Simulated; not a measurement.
The gradient vanishes at this geometry of H2S2Si2 (point group C1).

```xyz
6

Si    -1.7968     1.4619    -0.5514
S     -1.4870    -0.6487     0.5895
S      2.0439     0.4766     0.7340
Si     0.1761     0.6201    -0.2560
H     -1.6516    -1.5937    -0.3612
H      2.5974    -0.3785    -0.1455
```
Charge 0, spin multiplicity 1.

**Question.** Is this stationary point a minimum or a saddle point for PBE0/def2-TZVP, restricted? Give the evidence from the Hessian.

**Answer.** Minimum. Modes (cm⁻¹): 43, 131, 179, 225, 380, 399, 594, 667, 733, 746, 2612, 2683. Another start of this set ends 293.2 kJ/mol lower at this level (bonds 2 H–Si, 4 S–Si; C2v).
